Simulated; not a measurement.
Question: These are the eigenvalues of the occupied orbitals of an atom or ion with whole-number occupations (hartree). Calculated with a radial shooting solver on a logarithmic mesh with Libxc functionals: scalar-relativistic Kohn-Sham, PBE, spin-polarised, spherical densities, point nucleus.

1s up: -4864.813
1s down: -4864.813
2s up: -928.6353
2s down: -928.6346
2p up: -755.0165
2p down: -755.0157
3s up: -238.5500
3s down: -238.5281
3p up: -191.0069
3p down: -190.9837
3d up: -153.3877
3d down: -153.3695
4s up: -62.78287
4s down: -62.76876
4p up: -47.30393
4p down: -47.29230
4d up: -32.98899
4d down: -32.97601
4f up: -18.24159
4f down: -18.22068
5s up: -14.43262
5s down: -14.36507
5p up: -9.54199
5p down: -9.45405
5d up: -4.73811
5d down: -4.63289
6s up: -2.28107
6s down: -2.18122
6p up: -1.14238
6p down: -1.06639
5f up: -0.41096
7s up: -0.35522
5f down: -0.30710

Which element is it, and in what charge state? The configuration may be excited. Open shells, if any, are filled with parallel spins first.

Answer: Z = 97, berkelium, charge +1: Bk+ in [Rn] 5f9 7s1. The list shows which subshells hold electrons but not how many an open one holds; the 1s level, -4864.8 hartree, gives Z - s = 98.6 by -(Z - s)^2/2, which with screening and relativity narrows Z to a few neighbours, and the depths of the outer levels then fix element, charge and occupations together.

Run time: the run behind this took 0.38 s of wall time on one thread (processor not recorded).
